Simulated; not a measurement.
Reactions of C2H7AlFN (`C[NH][Al]([CH3])[F]`).

Gas-phase electronic energies from the program, PBE0-D4/def2-TZVP geometries. CCSD(T)/CBS adds triple-zeta CCSD(T) − MP2 to the extrapolated MP2 energy (def2 sets, frozen cores). This one scheme is used for every species. Functionals use def2-TZVPP. B3LYP here is the variant with VWN-RPA as its local correlation; programs differ in this. Elements past krypton have def2 core potentials. For Br, Ga, Ge, In, Sn, Te, V outer-core shells are correlated without core-valence functions, which leaves a few kJ/mol of doubt a bond. Scalar relativity is left out up to krypton. One conformer a species, not always the lowest.

| reaction | ωB97X-V (kJ/mol) | B3LYP-D4 (kJ/mol) | PBE0-D4 (kJ/mol) | r2SCAN-D4 (kJ/mol) | CCSD(T)/CBS(def2) (kJ/mol) |
| --- | --- | --- | --- | --- | --- |
| `C[NH][Al]([CH3])[F]` + `N[SiH](N)[SiH3]` → `CN[SiH](N)[SiH3]` + `C[NH][AlH][F]` | 82 | 83 | 85 | 90 | 87 |
| `C[NH][Al]([CH3])[F]` + `F[SiH2]C[TeH]` → `[CH3][Al]([F])[SiH2]F` + `CNC[TeH]` | 173 | 174 | 165 | 178 | 182 |
| `C[NH][Al]([CH3])[F]` + `[F][InH][GeH3]` → `[CH3][Al]([F])[GeH3]` + `C[NH][InH][F]` | 106 | 113 | 107 | 109 | 103 |
| `C[NH][Al]([CH3])[F]` + `F[CH2][GaH][SH]` → `[CH3][Al]([F])[SH]` + `C[NH][GaH][CH2]F` | 29 | 32 | 30 | 31 | 26 |
| `C[NH][Al]([CH3])[F]` + `O[Si]Br` → `C[NH][Al]([OH])[F]` + `C[Si]Br` | 26 | 27 | 26 | 27 | 21 |
| `C[NH][Al]([CH3])[F]` + `[OH][Al-]1([OH])[O]C(C(F)(F)F)=CC(C(F)(F)F)=[O+]1` → `[CH3][Al-]1([F])[O]C(C(F)(F)F)=CC(C(F)(F)F)=[O+]1` + `C[NH][Al]([OH])[OH]` | -3 | -1 | -1 | -1 | -3 |
| `C[NH][Al]([CH3])[F]` + `CC(C)[O][SnH2][F]` → `CC(C)[O][Al]([CH3])[F]` + `C[NH][SnH2][F]` | -23 | -24 | -23 | -21 | -21 |
| `C[NH][Al]([CH3])[F]` + H₂O → `[CH3][Al]([OH])[F]` + CH₃NH₂ | -51 | -50 | -47 | -51 | -47 |
| `C[NH][Al]([CH3])[F]` + `[NH]=[V]([Cl])([Cl])[Cl]` → `C[NH][Al]([CH3])[Cl]` + `[NH]=[V]([F])([Cl])[Cl]` | 7 | 17 | 13 | 11 | 26 |
| `C[NH][Al]([CH3])[F]` + H–F → `[CH3][Al]([F])[F]` + CH₃NH₂ | -98 | -97 | -92 | -98 | -94 |

Largest T1 diagnostic: 0.031, for `[NH]=[V]([F])([Cl])[Cl]`, so its coupled-cluster energy is less sure.

Wall-clock times of runs on species here (2 to 20 atoms): PBE0-D4/def2-TZVPP single point (30 runs), 0.15 to 31 s each on 2 to 11 threads, plus one NVIDIA H100 GPU for 5 of the runs; r2SCAN-D4/def2-TZVPP single point (30 runs), 0.45 to 19 s each on 2 to 11 threads, plus one NVIDIA H100 GPU for 5 of the runs; PBE0-D4/def2-TZVP relaxation (30 runs), 0.76 s to 2.1 min each on 2 to 11 threads, plus one NVIDIA H100 GPU for 5 of the runs; PBE0-D4/def2-TZVP vibrational analysis (19 runs), 0.8 s to 5.5 min each on 2 to 4 threads. They ran on various AMD EPYC, Arm Neoverse and Intel Xeon processors (where recorded). Some hosts and some GPUs were shared with other jobs. The program was a development build.
